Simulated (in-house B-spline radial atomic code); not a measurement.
## Response and correlation of Rf LIX (Rf58+)

Closed shell [Kr] 4d10. Computed with an all-electron radial atomic-structure program (B-spline basis): Dirac-Hartree-Fock, relativistic RPA (time-dependent Dirac-Hartree-Fock) for the response and second-order many-body perturbation theory for correlation, no-pair Dirac-Coulomb Hamiltonian, finite nucleus.

Command:
```bash
python run_mb.py task.json out
```
Settings (nuclear radius in fm, box in bohr, cutoff in hartree):
```
basis_form          2
Z                   104
core_configuration  [Kr] 4d10
rms_radius          5.95324
mass_number         267
speed_of_light      137.036
box_radius          1.724
lmax                7
intervals           54
virtual_cutoff      270400.0
```

Cost of the run: 11 s on 1 thread of Intel(R) Xeon(R) Platinum 8259CL CPU @ 2.50GHz (shared host).

```json
{"multipole (bohr³, bohr⁵, bohr⁷)": "dipole", "uncoupled": "0.014475", "coupled RPA": "?"}
{"multipole (bohr³, bohr⁵, bohr⁷)": "quadrupole", "uncoupled": "0.00069916", "coupled RPA": "0.00071142"}
{"multipole (bohr³, bohr⁵, bohr⁷)": "octupole", "uncoupled": "9.0973e-05", "coupled RPA": "9.6172e-05"}
```

Task: What is the coupled dipole polarisability?

Result: 0.012582 atomic units, -13 % against the uncoupled value.

Task: Which subshells carry the dipole polarisability?

Result: 4d5/2 59.9 %, 4d3/2 33.7 %, 4p3/2 4.1 %.

Task: What does the dipole shielding factor come to?

Result: The dipole shielding factor is 0.443, against the exact N/Z = 46/104 = 0.442 of the non-relativistic theorem.

Dipole polarisability at imaginary frequency:

```tsv
u (Eh)	α(iu) (bohr³)
0	0.01258
9.06	0.01046
22.7	0.006215
45.3	0.003333
68	0.002196
90.6	0.00159
136	0.0009615
181	0.0006521
227	0.0004696
317	0.00028
453	0.0001547
680	7.57e-05
906	4.484e-05
1360	2.098e-05
2270	7.871e-06
4530	2.041e-06
```

Task: What dispersion coefficients follow for two such ions (the dispersion part alone)?

Result: C6 = (3/π)∫α(iu)²du = 0.002911 hartree·bohr⁶ and C8 = 0.001189 hartree·bohr⁸.

Lowest J = 1 odd-parity excitations:

```csv
energy (eV),oscillator strength,leading channel,weight
344.35,0.00229,4d5/2 → f5/2,0.959
404.53,0.494,4d5/2 → f7/2,0.758
497.39,2.48,4d3/2 → f5/2,0.849
1255.1,0.557,4d3/2 → p1/2,0.999
1380.5,0.648,4d5/2 → p3/2,0.984
1479.1,0.296,4p3/2 → s1/2,0.674
1487.8,0.418,4d3/2 → p3/2,0.687
1733.1,0.00814,4d5/2 → f5/2,0.96
```

Second-order correlation energy by the highest angular momentum of the excited pair (hartree): s -0.04744, p -0.3014, d -0.6394, f -1.446, g -0.4348, h -0.192, i -0.08715, k -0.0445.

Task: What is the second-order correlation energy at the partial-wave limit?

Result: The listed waves sum to -3.193 hartree; extrapolating the increments as (l + 1/2)⁻⁴ gives -3.2839 hartree, -1.94 eV per electron.
